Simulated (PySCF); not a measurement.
This PySCF input asks for the NMR shieldings of `[SiH2](C[Si@@H](SC)N)[SiH2]C#N`, C3H12N2SSi3; the geometry comes from GFN2-xTB.

```python
import basis_set_exchange as bse
import numpy as np
from pyscf import gto, dft
from pyscf.prop import nmr

atoms = """
C     3.684962    0.979893   -0.161747
S     2.442321    1.489082    1.067386
Si    0.894965    0.028749    0.666713
N    -0.426600    0.138986    1.763767
C     0.177797    0.230626   -1.075575
Si   -1.082771   -1.113318   -1.546102
Si   -2.904208   -1.138430   -0.120731
C    -3.261360    0.617800    0.408628
N    -3.422607    1.714344    0.703683
H     3.901442   -0.077499   -0.045174
H     3.318654    1.186065   -1.162656
H     4.576659    1.566274    0.031909
H     1.509813   -1.282650    0.875628
H    -1.046511    0.929734    1.669855
H    -0.225681    0.006978    2.742234
H     0.987113    0.226146   -1.805706
H    -0.296861    1.209863   -1.154965
H    -1.487411   -0.871298   -2.942534
H    -0.394201   -2.413234   -1.542603
H    -2.785017   -1.867937    1.144170
H    -4.169418   -1.543233   -0.754088
"""
names = dict.fromkeys(["C", "S", "Si", "N", "H"], "pcSseg-1")
basis = {el: gto.basis.parse(bse.get_basis(n, elements=[el], fmt="nwchem")) for el, n in names.items()}
mol = gto.M(atom=atoms, basis=basis, charge=0, verbose=0)
mf = dft.RKS(mol, xc="PBE0")
mf.grids.level = 2
mf.grids.alignment = dft.numint.BLKSIZE   # the property module wants whole blocks of grid points
mf.conv_tol = 1e-9
mf.kernel()

calc = nmr.RKS(mf)   # GIAO
C = mf.mo_coeff
Co = C[:, mf.mo_occ > 0]
resp = mf.gen_response(singlet=True, hermi=2)
def vind(x):   # induced exchange potential for any number of trial vectors
    d = np.einsum("pi,xij,qj->xpq", C, 2 * x.reshape(-1, C.shape[1], Co.shape[1]), Co, optimize=True)
    return np.einsum("xpq,pi,qj->xij", resp(d - d.transpose(0, 2, 1)), C, Co, optimize=True).ravel()
mo1, _ = nmr.rhf.solve_mo1(calc, with_cphf=vind)
sigma = calc.kernel(mo1)
for i, s in enumerate(sigma):   # ppm
    print("%2d %-2s %9.2f" % (i, mol.atom_pure_symbol(i), np.trace(s) / 3))
```

Task: Give the expected output.

Result: 
```
 0 C     175.00
 1 S     651.51
 2 Si    346.14
 3 N     234.76
 4 C     192.95
 5 Si    429.11
 6 Si    449.87
 7 C      60.12
 8 N     -97.27
 9 H      29.83
10 H      29.83
11 H      29.64
12 H      26.45
13 H      30.15
14 H      30.78
15 H      31.33
16 H      31.40
17 H      27.36
18 H      27.70
19 H      27.19
20 H      27.49
```

These numbers come from an equivalent density-fitted implementation of the same equations, which agrees with the script to about 0.01 ppm for H and up to a few tenths of a ppm for heavy atoms, so last digits may differ.

Task: Turn these shieldings into chemical shifts. δ = σ(ref) − σ, references computed at the same level: 13C (186.93 ppm) and 29Si (349.16 ppm) and 1H (31.72 ppm) against TMS; 33S (503.73 ppm) against CS2; 15N (267.73 ppm) against NH3.

Result: Averaging equivalent atoms: C 7: 126.8; C 0: 11.9; C 4: -6.0; S 1: -148; Si 2: 3.0; Si 5: -79.9; Si 6: -100.7; N 8: 365.0; N 3: 33.0; H 12: 5.26; H 19: 4.52; H 17: 4.35; H 20: 4.23; H 18: 4.02; H 9/10/11: 1.95; H 13/14: 1.25; H 15: 0.39; H 16: 0.32 ppm. Experimental scales use liquid or dissolved standards, which lie at an offset from isolated NH3 (liquid NH3: subtract about 20 ppm). Unscaled 15N shifts of sp2 nitrogen come out 20 to 40 ppm too high even then.

Size and cost of the density-fitted run: 241 basis functions, 96 s wall time on 1 thread of an Arm Neoverse V1, shared host; peak memory 1.2 GiB.
